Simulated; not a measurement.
Program: an electronic-structure code.

input.yaml

```yaml
crystal:
  periodic: [false, false, false]
  atoms:
    - { symbol: B, position_ang: [0.739819, -1.248009, 0.761216] }
    - { symbol: C, position_ang: [0.165387, -0.20507, -0.220664] }
    - { symbol: "N", position_ang: [0.576671, 0.33037, 1.093518] }
    - { symbol: O, position_ang: [0.766214, 0.479063, -1.372834] }
    - { symbol: B, position_ang: [-0.579903, 0.520446, -1.3074] }
    - { symbol: S, position_ang: [-1.884722, 1.225473, -2.2695] }
    - { symbol: H, position_ang: [-0.03061, -1.960497, 1.383524] }
    - { symbol: H, position_ang: [1.913582, -1.557558, 0.646917] }
    - { symbol: H, position_ang: [1.427828, 0.91057, 1.063958] }
    - { symbol: H, position_ang: [-0.14935, 0.71153, 1.715266] }
    - { symbol: H, position_ang: [-2.879618, 0.736684, -1.473301] }
basis:
  gaussian: { orbitals: def2-SVP }
hamiltonian:
  xc: lda
neb:
  order_check: false
  images: 2
  f_tol: 0.05
  max_iterations: 8
  climbing: true
  final_atoms:
    - { symbol: B, position_ang: [0.99961755, -1.21590432, 1.54690031] }
    - { symbol: C, position_ang: [0.33199457, 0.09040196, -0.46012154] }
    - { symbol: "N", position_ang: [0.19683813, -0.29401313, 0.87959119] }
    - { symbol: O, position_ang: [0.58114277, 1.55231199, -0.6838244] }
    - { symbol: B, position_ang: [-0.57185916, 1.08384057, -1.17608451] }
    - { symbol: S, position_ang: [-1.98337078, 1.76671525, -1.99983238] }
    - { symbol: H, position_ang: [0.7488611, -1.47976531, 2.70872153] }
    - { symbol: H, position_ang: [1.9145155, -1.73332603, 0.92736524] }
    - { symbol: H, position_ang: [1.07088485, -0.54166459, -0.99173573] }
    - { symbol: H, position_ang: [-0.59022326, 0.14289019, 1.37481885] }
    - { symbol: H, position_ang: [-2.63310328, 0.57151542, -2.10509856] }
  initial_path: idpp
  optimiser: bfgs
```

Launched with:

```bash
$ dft run input.yaml --threads 2 --pin off --max-ram 3072MiB --backend cpu --events-out ev --progress --plain --runs-dir out
```

Task: What does the program answer?

Result: The input was rejected before any iteration.

```
Error: YAML parse error: error: line 38 column 14: unknown variant `bfgs`, expected one of quadratic_models, fire, lbfgs
  --> <input>:38:14
   |
36 |     - { symbol: H, position_ang: [-2.63310328, 0.57151542, -2.10509856] }
37 |   initial_path: idpp
38 |   optimiser: bfgs
   |              ^ unknown variant `bfgs`, expected one of quadratic_models, fire, lbfgs
```

Time and hardware: the LDA/def2-SVP path search behind this (11 atoms in its input) lasted 0.02 s of wall time on 2 threads of Arm Neoverse V1. The host was shared, so the time is rough. The program was a development build.
